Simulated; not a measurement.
Reactions of C5H8 (`CC#CCC`).

Computed with an electronic-structure code on PBE0-D4/def2-TZVP structures; ΔE is electronic, products minus reactants. CBS: MP2 limit from def2 TZ/QZ plus the TZ coupled-cluster correction, frozen cores. This one scheme is used for every species. Triplets are unrestricted, without spin–orbit coupling. For Ge outer-core shells are correlated without core-valence functions, which leaves a few kJ/mol of doubt a bond. Scalar relativity is left out up to krypton. Each species was taken in one conformer, which may not be the lowest.

Order these by ΔE at CCSD(T)/CBS, lowest first. (Estimate.)
A. `CC#CCC` + H₂ → `C#CCC` + CH₄
B. `CC#CCC` → `CC1=CC1C`
C. `CC#CCC` + H₂ → `CC#CC` + CH₄
D. `CC#CCC` + `[AlH2][CH2][GeH3]` → `C[CH]([AlH2])[GeH3]` + `C#CCC`
E. `CC#CCC` → `CC=C=CC`
F. `CC#CCC` → `C#CCC` + `[CH2]` (triplet)
G. `CC#CCC` → `CC#CC` + `[CH2]` (triplet)
H. `CC#CCC` → `C=CCC=C`

C (-16.4 kcal/mol), A (-11.9 kcal/mol), H (-5.3 kcal/mol), E (+2.1 kcal/mol), D (+8.9 kcal/mol), B (+20.2 kcal/mol), G (+103.8 kcal/mol), F (+108.4 kcal/mol).

Largest T1 diagnostic: 0.011, for `[CH2]` (triplet).

Wall times of runs on species here (2 to 13 atoms): PBE0-D4/def2-TZVP relaxation (11 runs), 0.15 to 45 s each; PBE0-D4/def2-TZVP vibrational analysis (9 runs), 0.15 s to 2.7 min each. They ran on 2 to 4 threads of various AMD EPYC, Arm Neoverse and Intel Xeon processors (where recorded). Some hosts were shared, so the times are rough. The program was a development build.
